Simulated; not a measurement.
Species: the tellurium ion Te+. Configuration: [Kr] 4d10 5s2 5p3 (the NIST ground configuration).

Calculated with a radial shooting solver on a logarithmic mesh with Libxc functionals: non-relativistic Kohn-Sham, PBE, spin-polarised, spherical densities, point nucleus; open shells are filled with parallel spins first (spin-orbit coupling, left out, can overturn this in heavy ions); relativity is left out, which matters for an element this heavy.

Energy parts (Ry):
| part | energy |
|---|---|
| total | -13226.94288 |
| kinetic | 13222.04813 |
| electron-nucleus | -31383.34097 |
| Hartree | 5275.51502 |
| exchange-correlation | -341.16506 |

Orbitals (lengths in bohr, moments of r in powers of bohr; r(max) is where P^2 peaks):
| orbital | occ. | eigenvalue (Ry) | <r> | r(max) |
|---|---|---|---|---|
| 1s up | 1 | -2234.731 | 0.02924 | 0.01936 |
| 1s down | 1 | -2234.725 | 0.02924 | 0.01936 |
| 2s up | 1 | -334.9757 | 0.1260 | 0.1070 |
| 2s down | 1 | -334.9731 | 0.1260 | 0.1070 |
| 2p up | 3 | -314.3707 | 0.1074 | 0.08372 |
| 2p down | 3 | -314.3655 | 0.1074 | 0.08372 |
| 3s up | 1 | -67.00898 | 0.3357 | 0.3056 |
| 3s down | 1 | -67.00355 | 0.3357 | 0.3056 |
| 3p up | 3 | -58.39983 | 0.3263 | 0.2921 |
| 3p down | 3 | -58.39354 | 0.3263 | 0.2921 |
| 3d up | 5 | -42.41084 | 0.2970 | 0.2385 |
| 3d down | 5 | -42.40495 | 0.2970 | 0.2385 |
| 4s up | 1 | -11.83093 | 0.7947 | 0.7281 |
| 4s down | 1 | -11.81737 | 0.7945 | 0.7283 |
| 4p up | 3 | -8.86837 | 0.8341 | 0.7497 |
| 4p down | 3 | -8.85373 | 0.8334 | 0.7499 |
| 4d up | 5 | -3.86773 | 0.9658 | 0.8075 |
| 4d down | 5 | -3.84341 | 0.9599 | 0.8073 |
| 5s up | 1 | -1.68942 | 2.114 | 1.863 |
| 5s down | 1 | -1.52637 | 2.105 | 1.834 |
| 5p up | 3 | -1.06849 | 2.482 | 2.136 |
| 5p down | 0 | -0.90096 | 2.521 | 2.118 |

The highest occupied level is 5p up at -14.538 eV. Virial ratio -V/T = 2.00037. For comparison, the ionisation energy in NIST's Atomic Spectra Database is 18.6 eV (measured). In exact Kohn-Sham theory the highest level is minus the ionisation energy, but local and semilocal functionals leave it too shallow, through self-interaction and a potential that decays too fast; potentials with the right tail come closer. Summed over all electrons, <r^2> = 50.24 bohr^2, which gives a Langevin (diamagnetic) susceptibility term of -39.8 x 10^-6 cm^3/mol. The spin density at the nucleus is -1.022 e/bohr^3 (1s -0.152, 2s 0.037, 3s 0.022, 4s 0.075, 5s -1.003). Spin moment in Bohr magnetons: 3. The electron density at the nucleus is 9.917e+04 e/bohr^3. The density falls to 0.001 e/bohr^3 at r = 4.26 bohr.

The calculation behind this took 0.22 s (wall time) on one thread (processor not recorded).
